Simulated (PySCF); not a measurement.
Species: C₅H₁₀GeO.
Geometry (PBE0-D3(BJ)/def2-SVP, Å), atoms numbered from 1 in this order:
```xyz
17
C5H10GeO angstrom
C     -3.1236    0.9124   -0.5866
C     -2.3355    0.1662    0.1882
C     -1.2954   -0.7946   -0.2971
C      0.1037   -0.4760    0.1558
C      0.5009    0.7341    0.5732
O      1.7305    1.0975    0.9764
Ge     3.1314   -0.0328    1.0432
H     -3.8704    1.5876   -0.1603
H     -3.0522    0.8735   -1.6787
H     -2.4292    0.2486    1.2788
H     -1.5557   -1.8058    0.0665
H     -1.3380   -0.8587   -1.4000
H      0.8275   -1.2990    0.1125
H     -0.2053    1.5725    0.6143
H      2.7960   -1.1832    2.0076
H      4.2604    0.8576    1.5677
H      3.4145   -0.5623   -0.3731
```

The closed-shell ground state was solved at several levels (PySCF, density fitting, gas phase). Relativistic effects, spin–orbit coupling among them, are left out although an element past zinc is present.

```csv
level,basis functions,total energy (Eh),HOMO (eV),LUMO (eV),gap (eV),dipole (D)
PBE/pcSseg-1,193,-2347.8281,-5.21,-0.68,4.53,1.40
CAM-B3LYP/def2-SVPD,241,-2348.2647,-7.69,0.74,8.43,1.51
PBE0/pcSseg-1,193,-2347.8945,-6.36,0.35,6.71,1.44
```

What might B3LYP/pcJ-1 (pcSseg-1 on Ge) (303 basis functions) give for the same quantities?

Total energy -2348.5856 Eh, HOMO -6.13 eV, LUMO 0.13 eV, gap 6.26 eV, dipole 1.41 D.

Over all these levels, which gives the widest orbital gap and which the narrowest?

CAM-B3LYP/def2-SVPD (range-separated hybrid) has the widest, 8.43 eV, and PBE/pcSseg-1 (GGA) the narrowest, 4.53 eV. Functional and basis both differ between the two, so the spread mixes both effects.

How far do the dipole and the HOMO energy spread over the levels?

The dipole runs from 1.40 to 1.51 D (mean 1.44 D) and the HOMO from -7.69 to -5.21 eV.

One conformer stands for the species.

Cost: 4 timed runs behind this (inputs of 17 atoms) took 29 s to 4.2 min of wall time each, on one thread of Arm Neoverse V1. Among them: PBE0/pcSseg-1 NMR shielding, 29 s; PBE/pcSseg-1 NMR shielding, 41 s; TDDFT CAM-B3LYP/def2-SVPD, 4.2 min. This isn't a like-for-like benchmark. The hosts were shared, so the times are rough.
